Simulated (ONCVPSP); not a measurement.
Building the ONCV potential for Lu (Z = 71) (PBE, fully relativistic).

| Quantity | Value |
| --- | --- |
| Element | lutetium |
| Generator | ONCVPSP 4.0.1 |
| Type | optimised norm-conserving Vanderbilt (ONCV) |
| Functional | PBE |
| Relativity | fully relativistic |
| Frozen core | [Kr] 4d10 |
| Valence charge | 25 |
| Reference configuration | 4f14 5s2 5p6 5d1 6s2 |
| Partial waves | 5s+6s: rc 2.25 bohr, ncon 3, nbas 6, qcut 4.5 1/bohr, 2 projectors; 5p: rc 1.25 bohr, ncon 4, nbas 8, qcut 7.5 1/bohr, 2 projectors, debl 2.9 Ha; 5d: rc 3.35 bohr, ncon 5, nbas 10, qcut 3.8 1/bohr, 1 projector; 4f: rc 0.75 bohr, ncon 4, nbas 8, qcut 23.2 1/bohr, local |
| Local potential | the f channel |
| Core correction | Teter function, fcfact 3.25, rcfact 1.1 |

Open shells are filled in proportion to 2j + 1.

Results:

| Property | Result |
| --- | --- |
| Cutoffs needed | 226 Ha and 247 Ha (the cutoffs (Ha) at which the residual kinetic energy of the hardest occupied pseudo-wave falls to 1 and 0.1 mHa per electron) |
| Ghost test | ghosts flagged at negative energy: s at -1077.5 eV, s at -44.2 eV, p3/2 at -695.6 eV, d5/2 at -391.8 eV, p1/2 at -648.8 eV and 1 more; GHOST(+) flagged for d5/2 at 251.3 eV, d3/2 at 278.3 eV; a true bound ghost makes a file unfit for plane-wave use |
| Configuration tests | 2 of 4 tests not solved or not reliable |
| rms error of d²Exc/dni dnj | 6.23 mHa without and 4.96 mHa with the model core |

Note: ghosts flagged at negative energy: s at -1077.5 eV, s at -44.2 eV, p3/2 at -695.6 eV, d5/2 at -391.8 eV, p1/2 at -648.8 eV and 1 more; GHOST(+) flagged for d5/2 at 251.3 eV, d3/2 at 278.3 eV. A true bound ghost makes a file unfit for plane-wave use. The potential misses its own reference levels by up to 0.9 eV.

Generation and tests took about 7.4 s on one core of a shared server CPU.
